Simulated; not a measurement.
Computed with an electronic-structure code on PBE0-D4/def2-TZVP structures; ΔE is electronic, products minus reactants. CBS: MP2 limit from def2 TZ/QZ plus the TZ coupled-cluster correction, frozen cores. Functionals use def2-TZVPP. For Br, Mg outer-core shells are correlated without core-valence functions, which leaves a few kJ/mol of doubt a bond. Scalar relativity is left out up to krypton. One conformer a species, not always the lowest.

Consider the ligand exchange at the Si–O bond: `O[SiH](Br)O[SiH3]` + `[CH3][Mg][OH]` → `[CH3][Mg][O][SiH3]` + `O[SiH](O)Br`.

`O[SiH](Br)O[SiH3]`:

Z-matrix (Å, degrees):
```
Si
Br 1 2.228
O 1 1.616 2 107.5
O 1 1.623 2 109.8 3 122.8
H 1 1.468 2 109.6 3 -120.2
Si 3 1.645 1 145.6 2 1.0
H 4 0.959 1 119.3 2 -48.7
H 6 1.484 3 109.9 1 64.7
H 6 1.483 3 110.2 1 -56.2
H 6 1.482 3 107.3 1 -176.0
```

`[CH3][Mg][OH]`:

```xyz
7

C     0.176    1.185   -0.634
Mg   -0.092   -0.627    0.337
O    -0.318   -2.168    1.165
H     1.000    1.139   -1.352
H     0.404    1.989    0.071
H    -0.721    1.481   -1.187
H    -0.448   -2.998    1.601
```

`[CH3][Mg][O][SiH3]`:

```xyz
10

C     2.111    1.843    0.392
Mg    0.567    0.496    0.105
O    -0.775   -0.677   -0.145
Si   -1.976   -1.725   -0.367
H     2.315    2.418   -0.516
H     3.038    1.336    0.673
H     1.877    2.559    1.185
H    -1.713   -2.624   -1.530
H    -2.172   -2.596    0.831
H    -3.271   -1.030   -0.627
```

`O[SiH](O)Br`:

```xyz
7

O     0.794    0.039    1.378
Si   -0.117    0.358    0.076
O    -1.024   -0.944   -0.299
Br    1.127    0.843   -1.711
H     1.350   -0.743    1.368
H    -0.909    1.550    0.411
H    -1.221   -1.103   -1.223
```

Problem. Is it downhill or uphill in electronic energy at CCSD(T)/CBS, and by how much? (Best estimate.)

Solution. Computed: Downhill: ΔE = -20.2 kJ/mol.

Problem. What do these levels give: revPBE-D4, ωB97M-V, r2SCAN, r2SCAN0, CAM-B3LYP, HF/def2-QZVPP? (Best estimate.)

Solution. The program gave: revPBE-D4 -21.2, ωB97M-V -18.0, r2SCAN -22.2, r2SCAN0 -21.7, CAM-B3LYP -19.6, HF/def2-QZVPP -20.9 kJ/mol.

Largest T1 diagnostic among the species: 0.010.

Leaving LDA and LC-ωPBE aside and taking each functional with its dispersion term where it has one, the values, not all of them listed here, spread over 9.8 kJ/mol, from B97M-V to BHLYP-D4. The D4 term adds +5.7 kJ/mol with B3LYP and +3.4 kJ/mol with PBE0; it sums over pairs of atoms, weighted by their polarisabilities, and B3LYP, whose exchange is more repulsive, gets the larger term.

B3LYP here is the variant with VWN-RPA as its local correlation; programs differ in this.

Wall times of runs on species here (7 to 10 atoms): LC-wPBE/def2-TZVPP single point, 0.75 s on 4 threads; PBE-D4/def2-TZVPP single point (4 runs), 0.65 to 3.2 s each on 2 to 4 threads; BHLYP-D4/def2-TZVPP single point (4 runs), 0.75 to 4.3 s each on 2 to 4 threads; wB97M-V/def2-TZVPP single point (4 runs), 2.8 to 12 s each on 2 to 4 threads; PBE0-D4/def2-TZVP relaxation (4 runs), 9.5 s to 4.5 min each on 2 to 4 threads; PBE0-D4/def2-TZVP vibrational analysis (4 runs), 21 s to 3 min each on 2 to 4 threads. They ran on AMD EPYC 7B13 or Arm Neoverse V2 (where recorded). Some hosts were shared, so the times are rough. The program was a development build.
